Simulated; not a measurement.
Results of a calculation; reference values are marked as such.
Species: Te2+. Configuration: [Kr] 4d9.5 5s2 5p2 4f0.5 (fractional occupations, a model configuration). Code: a radial shooting solver on a logarithmic mesh with Libxc functionals. Model: scalar-relativistic Kohn-Sham, PW91, spin-polarised, spherical densities, finite nucleus; open shells are filled with parallel spins first (spin-orbit coupling, left out, can overturn this in heavy ions); Fermi nuclear charge, rms radius 4.7423 fm.

Normalised radial functions P(r) = r R(r), r in bohr:

r	4d down
0.0009624	0.0000
0.001531	0.0000
0.002415	0.0000
0.003841	0.0001
0.00606	0.0004
0.009638	0.0015
0.01521	0.0053
0.02418	0.0179
0.03816	0.0549
0.06068	0.1511
0.09574	0.3384
0.1523	0.5647
0.2402	0.5324
0.3821	-0.0916
0.6029	-0.9238
0.9588	-1.0581
1.513	-0.5283
2.406	-0.1104
3.796	-0.0075
6.037	-0.0001
9.525	0.0000
15.15	0.0000

4d down: eigenvalue -65.727 eV, 1 radial node at r = 0.364 bohr, <r> = 0.954 bohr, 90 % of the charge inside 1.46 bohr.

The run behind this took 0.28 s (wall time) on one thread (processor not recorded).
